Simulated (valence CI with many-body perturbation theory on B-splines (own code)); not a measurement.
Ts14+: E2, M1 decay

Level of theory: configuration interaction combined with many-body perturbation theory (CI+MBPT): three valence electrons over a frozen Dirac-Fock core [Rn] 5f14, radial functions for each j: 9 s, 9 p, 10 d, 8 f, 5 g, 3 h, 1 i, with the one-electron correlation potential Σ1, the two-electron term Σ2, the three-electron term Σ3, Breit, model QED; selected CI, second order for the rest (own B-spline code, finite nucleus).

No measured spectrum was set against this ion. As an estimate, terms of the open shell hold to 2 to 4 % of their energy, and close levels can change places. Core correlation moves these levels by up to 12000 cm⁻¹, and in measured spectra 5 to 20 % of such shifts remained as error; rates that hang on mixing are uncertain with them. The list stops below the first excitations out of the core. The start configuration was taken from a lighter ion of the sequence.

Lines 1 to 50 of 119 in falling wavelength, among levels below 49.704 eV, chosen from the decays that carry over 1 % of a level's rate. Wavelengths and rates use the calculated energies, so an error of 3000 cm⁻¹ moves a line at 8274 Å by 25 % and its rate by three times that or more. Electric multipoles are in the length gauge, E1 and E2 with the static RPA response of the core. S is in atomic units (e²a₀⁴ for E2 and M2, e²a₀⁶ for E3), for M1 in squared Bohr magnetons. Weak lines are less certain than strong ones. Lines between different terms over intervals too small for the method are left out, as are lines whose strength nearly cancels.

Levels are named by their leading jj configuration (3d3/2^4 stands for four electrons in 3d with j = 3/2), which in mixed levels can hold well under half, so a name can repeat and another be missing. Letters in brackets count levels of one name in rising energy.

```
λ vac (Å)                       Upper                      Lower  Type   A (s⁻¹)  S (a.u.)
     8274       (6d3/2^2 6d5/2) J=7/2  (6d3/2^2 6d5/2) J=5/2 [a]    M1  2.32e+01  3.89e+00
     7780       (6d3/2^2 6d5/2) J=9/2  (6d3/2^2 6d5/2) J=5/2 [a]    E2  3.54e-05  9.01e-03
     3851   (6d3/2 6d5/2^2) J=7/2 [b]  (6d3/2 6d5/2^2) J=7/2 [a]    M1  3.96e+01  6.70e-01
     3798   (6d3/2^2 6d5/2) J=5/2 [b]      (6d3/2^2 6d5/2) J=7/2    M1  1.87e+01  2.28e-01
     3127   (6d3/2^2 6d5/2) J=5/2 [b]      (6d3/2^2 6d5/2) J=3/2    M1  1.02e+02  6.94e-01
     2838   (6d3/2 6d5/2^2) J=3/2 [b]      (6d3/2 6d5/2^2) J=1/2    M1  9.39e+01  3.18e-01
     2682   (6d3/2 6d5/2^2) J=3/2 [b]  (6d3/2 6d5/2^2) J=3/2 [a]    M1  1.41e+02  4.02e-01
     2603   (6d3/2^2 6d5/2) J=5/2 [b]  (6d3/2^2 6d5/2) J=5/2 [a]    M1  2.97e+01  1.17e-01
     2396             (6d5/2^3) J=3/2  (6d3/2 6d5/2^2) J=3/2 [b]    M1  2.54e+02  5.18e-01
     2386   (6d3/2 6d5/2^2) J=3/2 [a]  (6d3/2^2 6d5/2) J=5/2 [b]    M1  1.84e+02  3.71e-01
     2118   (6d3/2 6d5/2^2) J=5/2 [a]  (6d3/2^2 6d5/2) J=5/2 [b]    M1  1.13e+03  2.38e+00
     1836             (6d5/2^3) J=5/2  (6d3/2 6d5/2^2) J=3/2 [b]    M1  6.69e+02  9.21e-01
     1773   (6d3/2 6d5/2^2) J=5/2 [b]  (6d3/2^2 6d5/2) J=5/2 [b]    M1  1.38e+03  1.71e+00
     1734   (6d3/2 6d5/2^2) J=7/2 [b]  (6d3/2^2 6d5/2) J=5/2 [b]    M1  3.80e+02  5.87e-01
     1723   (6d3/2 6d5/2^2) J=7/2 [a]      (6d3/2^2 6d5/2) J=7/2    M1  1.75e+03  2.66e+00
     1714             (6d5/2^3) J=9/2     (6d3/2 6d5/2^2) J=11/2    M1  3.79e+02  7.08e-01
     1688   (6d3/2^2 6d5/2) J=5/2 [a]            (6d3/2^3) J=3/2    M1  5.06e+03  5.41e+00
     1660  (6d3/2 6d5/2 7s) J=7/2 [a]         (6d3/2^2 7s) J=5/2    M1  4.82e+03  6.54e+00
     1589       (6d3/2 6d5/2^2) J=9/2      (6d3/2^2 6d5/2) J=9/2    M1  3.43e+03  5.11e+00
     1570       (6d3/2 6d5/2^2) J=9/2      (6d3/2^2 6d5/2) J=7/2    M1  2.07e+03  2.97e+00
     1550             (6d5/2^3) J=3/2  (6d3/2 6d5/2^2) J=5/2 [b]    M1  4.75e+02  2.62e-01
     1522       (6d3/2^2 6d5/2) J=3/2            (6d3/2^3) J=3/2    M1  3.99e+03  2.09e+00
     1470   (6d3/2 6d5/2^2) J=3/2 [a]      (6d3/2^2 6d5/2) J=1/2    M1  1.19e+03  5.59e-01
     1436             (6d5/2^3) J=9/2      (6d3/2 6d5/2^2) J=9/2    M1  4.55e+03  4.99e+00
     1427       (6d3/2 6d5/2^2) J=1/2      (6d3/2^2 6d5/2) J=1/2    M1  6.76e+03  1.46e+00
     1426   (6d3/2 6d5/2^2) J=7/2 [a]  (6d3/2^2 6d5/2) J=5/2 [a]    M1  7.79e+03  6.70e+00
     1402       (6d3/2^2 6d5/2) J=7/2            (6d3/2^3) J=3/2    E2  1.50e+01  5.80e-01
     1397       (6d3/2^2 6d5/2) J=1/2            (6d3/2^3) J=3/2    M1  1.49e+03  3.01e-01
     1397       (6d3/2^2 6d5/2) J=1/2            (6d3/2^3) J=3/2    E2  6.70e+01  6.38e-01
     1380  (6d3/2 6d5/2 7s) J=5/2 [a]         (6d3/2^2 7s) J=3/2    M1  4.78e+03  2.79e+00
     1360   (6d3/2 6d5/2^2) J=5/2 [a]      (6d3/2^2 6d5/2) J=7/2    M1  2.03e+02  1.14e-01
     1357             (6d5/2^3) J=3/2  (6d3/2 6d5/2^2) J=5/2 [a]    M1  3.72e+03  1.38e+00
     1353   (6d3/2 6d5/2^2) J=3/2 [a]      (6d3/2^2 6d5/2) J=3/2    M1  6.90e+03  2.54e+00
     1347      (6d3/2 6d5/2^2) J=11/2      (6d3/2^2 6d5/2) J=9/2    M1  2.29e+03  2.49e+00
     1328             (6d5/2^3) J=9/2  (6d3/2 6d5/2^2) J=7/2 [a]    M1  6.52e+03  5.66e+00
     1317       (6d3/2 6d5/2^2) J=1/2      (6d3/2^2 6d5/2) J=3/2    M1  4.21e+02  7.13e-02
     1316             (6d5/2^3) J=5/2  (6d3/2 6d5/2^2) J=7/2 [b]    M1  1.44e+03  7.29e-01
     1306  (6d3/2 6d5/2 7s) J=5/2 [b]         (6d3/2^2 7s) J=5/2    M1  2.74e+03  1.36e+00
     1299             (6d5/2^3) J=3/2      (6d3/2 6d5/2^2) J=1/2    M1  2.86e+03  9.30e-01
     1294             (6d5/2^3) J=5/2  (6d3/2 6d5/2^2) J=5/2 [b]    M1  2.13e+03  1.03e+00
     1266             (6d5/2^3) J=3/2  (6d3/2 6d5/2^2) J=3/2 [a]    M1  4.39e+03  1.32e+00
     1263   (6d3/2 6d5/2^2) J=5/2 [a]      (6d3/2^2 6d5/2) J=3/2    M1  3.94e+03  1.77e+00
     1263   (6d3/2 6d5/2^2) J=3/2 [b]  (6d3/2^2 6d5/2) J=5/2 [b]    M1  3.70e+03  1.11e+00
     1245   (6d3/2 6d5/2^2) J=3/2 [a]  (6d3/2^2 6d5/2) J=5/2 [a]    M1  3.05e+03  8.73e-01
     1209   (6d3/2 6d5/2^2) J=5/2 [b]      (6d3/2^2 6d5/2) J=7/2    M1  1.87e+03  7.33e-01
     1201   (6d3/2 6d5/2^2) J=7/2 [b]      (6d3/2^2 6d5/2) J=9/2    M1  1.03e+03  5.28e-01
     1201   (6d3/2 6d5/2^2) J=7/2 [b]      (6d3/2^2 6d5/2) J=9/2    E2  5.87e+01  1.05e+00
     1190   (6d3/2 6d5/2^2) J=7/2 [b]      (6d3/2^2 6d5/2) J=7/2    M1  1.21e+03  6.07e-01
     1168   (6d3/2 6d5/2^2) J=5/2 [a]  (6d3/2^2 6d5/2) J=5/2 [a]    M1  5.76e+02  2.04e-01
     1157             (6d5/2^3) J=5/2  (6d3/2 6d5/2^2) J=5/2 [a]    M1  4.12e+03  1.42e+00
```

Cost: the calculation behind this took 3.4 min of wall time on one thread of Arm Neoverse N1. The host was shared, so the time is rough.
